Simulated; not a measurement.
Stretching the Be1–I3 bond in BeBrI (SMILES [Br][Be][I]) (multiplicity 1 held, fragments rigid). Energies count from the point at 2.165 Å.
Geometry at that point (charge 0, multiplicity 1):
```xyz
3

Be     0.000     0.000    -0.503
Br     0.000     0.000    -2.459
I      0.000     0.000     1.662
```

| level | energy at R = 6.929 Å (kJ/mol) | cost |
|---|---|---|
| R-HF/def2-SVPD | 621.0 | - |
| U-HF/def2-SVPD | 304.4 | - |
| R-MP2/def2-SVPD | 455.9 | - |
| U-MP2/def2-SVPD | 381.0 | - |
| R-SCS-MP2/def2-SVPD | 427.6 | - |
| U-SCS-MP2/def2-SVPD | 375.0 | - |
| R-CCSD/def2-SVPD | 424.1 | - |
| U-CCSD/def2-SVPD | 368.7 | - |
| R-CCSD(T)/def2-SVPD | 223.4 | - |
| U-CCSD(T)/def2-SVPD | 373.7 | - |
| CASSCF(6,4)/def2-SVPD | 336.6 | - |
| SC-NEVPT2 on CASSCF(6,4)/def2-SVPD | 382.4 | ×1 |
| FIC-NEVPT4(SD) on CASSCF(6,4)/def2-SVPD | 373.2 | ×1 |
| FIC-MRCISD on CASSCF(6,4)/def2-SVPD | 366.1 | - |
| FIC-MRCISD+Q on CASSCF(6,4)/def2-SVPD | 371.8 | ×1 |

The rows run from 223.4 (R-CCSD(T)/def2-SVPD) to 621.0 kJ/mol (R-HF/def2-SVPD). In def2-SVPD the value moves R-HF 621.0, R-MP2 455.9, R-CCSD 424.1, R-CCSD(T) 223.4, a shift of -397.6 from R-HF to R-CCSD(T). At this long bond restricted coupled cluster fails: R-CCSD ends too high and R-CCSD(T) far too low beside the 366.1 to 382.4 kJ/mol of the correlated unrestricted and multireference rows, so these two values show the method breaking down on a closed-shell reference, not the bond's true energy.

R- and RO- levels are restricted; in cc, def2 and unpolarised 6-31G sets they are followed outwards from rest. U- levels take the lowest unrestricted solution at each point, which mixes spins at long bonds. Active spaces are followed from a long bond inwards. Curves can end on different states.

Correlated levels freeze the cores. Filled d and f shells under p-block atoms count as core.

Doubts at one or more of the structures used: a restricted determinant that unrestricted orbitals would lower (R-HF/def2-SVPD, R-MP2/def2-SVPD, R-SCS-MP2/def2-SVPD, R-CCSD/def2-SVPD, R-CCSD(T)/def2-SVPD); a spin-contaminated determinant (U-HF/def2-SVPD, U-MP2/def2-SVPD, U-SCS-MP2/def2-SVPD, U-CCSD/def2-SVPD, U-CCSD(T)/def2-SVPD); other coupled-cluster roots lie near (R-CCSD/def2-SVPD, R-CCSD(T)/def2-SVPD); T1 above 0.05 (R-CCSD/def2-SVPD, R-CCSD(T)/def2-SVPD); active orbitals that take no part (CASSCF(6,4)/def2-SVPD, SC-NEVPT2 on CASSCF(6,4)/def2-SVPD, FIC-NEVPT4(SD) on CASSCF(6,4)/def2-SVPD, FIC-MRCISD on CASSCF(6,4)/def2-SVPD, FIC-MRCISD+Q on CASSCF(6,4)/def2-SVPD).

Run with an electronic-structure code (Gaussian orbitals). Each number belongs to the level named beside it. In def2 rows elements past Kr take small-core potentials, without spin–orbit coupling.

Costs are rough ratios of core time to FIC-NEVPT4(SD) on CASSCF(6,4)/def2-SVPD (about 9 s over the structures, on one shared machine); a dash marks a level with no comparable run of its own.

The program is a quantum-chemistry and plane-wave code.
